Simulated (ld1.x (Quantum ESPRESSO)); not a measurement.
# Building the PAW potential for Ga (Z = 31) (LDA (PZ), fully relativistic).

* Element: Ga (Z = 31)
* Generator: ld1.x (Quantum ESPRESSO) 7.5
* Type: PAW
* Functional: LDA (PZ)
* Relativity: fully relativistic
* Frozen core: [Ar] 3d10
* Valence charge: 3
* Reference configuration: 4s2 4p1
* Partial waves: 4s (bound): rcut 1.15, rcutus 1.60 bohr; 4s channel at 1.05 Ry: rcut 1.15, rcutus 1.60 bohr; 4p (bound): rcut 1.85, rcutus 2.45 bohr; 4p channel at 4.9 Ry: rcut 1.85, rcutus 2.45 bohr
* Local potential: all-electron potential smoothed inside 1.40 bohr (lloc = -1)
* Core correction: a·sin(br)/r model core, default radius (ld1.x builds one for every PAW set, though the input has nlcc=.false.)
* Augmentation charge: PSQ, radius 1.20 bohr

Open shells are filled in proportion to 2j + 1 (rel_dist='average').

Problem. Does this generation succeed?

Solution. No. ld1.x (Quantum ESPRESSO) 7.5 stopped with "new_paw_hamiltonian: negative rho": the spherical valence density built from the smooth waves and the augmentation charge turned negative at some radius.

Run time: the calculation behind this lasted 0.73 s of wall time on one thread (processor not recorded).
